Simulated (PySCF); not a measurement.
# Highest orbital energy against ionisation energy along the noble gases

Calculated with PySCF 2.14, no spin-orbit coupling. Each cell gives −ε(HOMO) / ΔSCF in eV; NIST values include spin-orbit coupling, (s) semi-empirical, (t) theoretical.

```tsv
species	UHF	LDA	PBE	PBE0	r2SCAN	NIST (lowest levels)
He+ (aug-cc-pVTZ with one added diffuse shell each of s, p, d type, non-relativistic)	54.393 / 54.393	41.108 / 52.818	42.041 / 54.235	45.172 / 54.313	43.222 / 54.405	54.418 (t)
Ne+ (aug-cc-pVTZ with one added diffuse shell each of s, p, d, f type, non-relativistic)	42.097 / 39.266	31.254 / 41.428	31.258 / 41.145	34.235 / 41.006	32.038 / 41.134	40.963
Ar+ (aug-cc-pV(T+d)Z with one added diffuse shell each of s, p, d, f type, non-relativistic)	27.632 / 26.373	21.595 / 27.818	21.554 / 27.599	23.346 / 27.612	21.999 / 27.674	27.630
Kr+ (aug-cc-pVTZ-PP with one added diffuse shell each of s, d, f type with ECP10MDF, ECP)	24.221 / 23.240	19.127 / 24.552	19.001 / 24.255	20.573 / 24.308	19.445 / 24.398	24.360
Xe+ (aug-cc-pVTZ-PP with one added diffuse shell each of d, f type with ECP28MDF, ECP)	20.872 / 20.076	16.733 / 21.365	16.578 / 21.054	17.915 / 21.104	16.931 / 21.119	20.975 (s)
Rn+ (aug-cc-pVTZ-PP with one added diffuse shell each of d, f type with ECP60MDF, ECP)	19.571 / 18.848	15.796 / 20.168	15.600 / 19.829	16.849 / 19.869	15.914 / 19.824	18.99 ± 0.06 (t)
```

Problem. How far is −ε(HOMO) from ΔSCF on average for each method, and why?

Solution. UHF 1.10 eV; LDA -7.09 eV; PBE -7.01 eV; PBE0 -5.02 eV; r2SCAN -6.50 eV. Hartree-Fock orbital energies lack relaxation and so exceed the ΔSCF value; semilocal functionals have convex E(N) from self-interaction, so their HOMO lies far too high; exact exchange moves hybrids part of the way back.

Cost: 3 of the runs behind this (PySCF) needed 2.9 to 5 s of wall time each, on one thread of Arm Neoverse V1. The hosts were shared with other jobs. Work shared with other runs, such as the integrals, isn't counted.
